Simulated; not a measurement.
Reactions of ClF3Hf, SMILES `[F][Hf]([F])([F])[Cl]`.

Calculated with an electronic-structure code (gas phase, PBE0-D4/def2-TZVP geometries, no zero-point term in ΔE). CCSD(T)/CBS adds triple-zeta CCSD(T) − MP2 to the extrapolated MP2 energy (def2 sets, frozen cores). This one scheme is used for every species. DFT in def2-TZVPP. B3LYP here is the variant with VWN-RPA as its local correlation; programs differ in this. Elements past krypton have def2 core potentials. For Br, Hf, I outer-core shells are correlated without core-valence functions, which leaves a few kJ/mol of doubt a bond. Scalar relativity is left out up to krypton. Each species was taken in one conformer, which may not be the lowest.

```csv
reaction,B2PLYP (kJ/mol),CCSD/CBS(def2) (kJ/mol),B3LYP-D4 (kJ/mol)
`[F][Hf]([F])([F])[Cl]` + HBr → `[F][Hf]([F])([Cl])[Br]` + H–F,23,14,25
`[F][Hf]([F])([F])[Cl]` + HI → `[F][Hf]([F])([Cl])[I]` + H–F,36,27,39
`[F][Hf]([F])([F])[Cl]` + HCl → `[F][Hf]([F])([Cl])[Cl]` + H–F,23,15,23
`[F][Hf]([F])([F])[Cl]` + H₂S → `[F][Hf]([F])([F])[SH]` + HCl,72,71,71
`[F][Hf]([F])([F])[Cl]` + NH₃ → `[NH2][Hf]([F])([F])[F]` + HCl,95,93,93
`[F][Hf]([F])([F])[Cl]` + `C#C` → `C#[C][Hf]([F])([F])[F]` + HCl,126,127,127
`[F][Hf]([F])([F])[Cl]` + NH₃ → `[NH2][Hf]([F])([F])[Cl]` + H–F,112,103,111
`[F][Hf]([F])([F])[Cl]` + CH₄ → `[CH3][Hf]([F])([F])[Cl]` + H–F,227,213,225
`[F][Hf]([F])([F])[Cl]` + H₂S → `[F][Hf]([F])([SH])[Cl]` + H–F,93,85,92
`[F][Hf]([F])([F])[Cl]` + HI → `[F][Hf]([F])([F])[I]` + HCl,14,12,16
```

(1) Give the CCSD(T)/CBS values in the same order. (Best estimate.)

Largest T1 diagnostic: 0.016, for `C#[C][Hf]([F])([F])[F]`.

Answers

(1) The program gave: 12, 24, 14, 69, 94, 125, 103, 212, 81, 10 kJ/mol.

Wall times of runs on species here (2 to 8 atoms): PBE0-D4/def2-TZVPP single point (19 runs), 0.15 to 4.1 s each on 2 to 4 threads; PBE0-D4/def2-TZVP vibrational analysis (19 runs), 1.2 s to 2.4 min each on 2 to 4 threads, plus one NVIDIA H100 GPU for 2 of the runs. They ran on various AMD EPYC, Arm Neoverse and Intel Xeon processors (where recorded). Some hosts and some GPUs were shared with other jobs. The program was a development build.
